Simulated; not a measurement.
Species: CH5ClOSi, SMILES `CO[SiH2]Cl` (charge 0, multiplicity 1).

Question: Give a relaxed geometry from PBE0-D4/def2-TZVP.

Answer: Several could match; the one computed here: the end point of this relaxation (other conformers can exist; outside a Z-matrix the atoms follow the SMILES, hydrogens last).
Z-matrix (Å, degrees):
```
O
C 1 1.4116
H 2 1.0905 1 107.95
H 2 1.0956 3 108.53 1 -120.96
H 2 1.0956 3 108.53 4 -118.07
Si 1 1.6304 2 123.21 3 -180.00
H 6 1.4832 1 111.18 2 -61.77
H 6 1.4832 7 110.47 1 -123.94
Cl 6 2.0390 7 108.48 8 -118.78
```
